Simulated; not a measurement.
`C[Si]C(C)C` + ethane → `CC[Si]C` + propane at 400 K and 1 bar (formal exchange of groups at the Si–C bond).

Calculated with an electronic-structure code (gas phase, PBE0-D4/def2-TZVP geometries, no zero-point term in ΔE). CBS: MP2 limit from def2 TZ/QZ plus the TZ coupled-cluster correction, frozen cores. This one scheme is used for every species. Each species was taken in one conformer, which may not be the lowest.

```
     species  CCSD(T)/CBS energy (Eh)  H − E (kJ/mol)  S (J/(mol·K))
`C[Si]C(C)C`               -447.26089           375.5          402.8
        `CC`                -79.71954           213.5          244.3
   `CC[Si]C`               -408.00123           294.3          368.2
       `CCC`               -118.98051           294.1          291.8
```

H − E and S are ideal-gas, rigid-rotor, harmonic terms from PBE0-D4/def2-TZVP, for one conformer and one mirror image of each species. 1 Eh = 2625.50 kJ/mol, R = 8.31446 J/(mol·K).

By hand: ΔE, ΔH, ΔS and ΔG.

ΔE = (-408.00123) + (-118.98051) − (-447.26089) − (-79.71954) = -0.00131 Eh = -3.4 kJ/mol. Δ(H − E) = 294.3 + 294.1 − 375.5 − 213.5 = -0.6, so ΔH = -4.0 kJ/mol. ΔS = 368.2 + 291.8 − 402.8 − 244.3 = 12.9 J/(mol·K). ΔG = -4.0 − 400 × (12.9)/1000 = -9.2 kJ/mol.

By hand: the equilibrium constant, and the temperature at which ΔG would vanish if ΔH and ΔS stayed fixed.

log₁₀ K = −ΔG/(RT ln 10) = 1.2. ΔH and −TΔS have one sign here, so there is no such temperature. One of them is within its doubt of zero, so this could turn.

TΔS isn't small against ΔH here. A doubt of 5 kJ/mol in ΔE shifts log₁₀ K by 0.7 here. Other conformers and mirror images would add mixing entropy, several J/(mol·K) or more a flexible species. These are equilibria of isolated gas molecules and say nothing of rates. Largest T1 diagnostic: 0.011 (customary marks: 0.02 for closed shells, 0.045 for open ones).

Wall times of runs on species here (8 to 15 atoms): PBE0-D4/def2-TZVP relaxation (4 runs), 2.7 to 68 s each; PBE0-D4/def2-TZVP vibrational analysis (4 runs), 20 s to 4.3 min each. They ran on 2 to 4 threads of Arm Neoverse V1 (where recorded). Some hosts were shared with other jobs. The program was a development build.
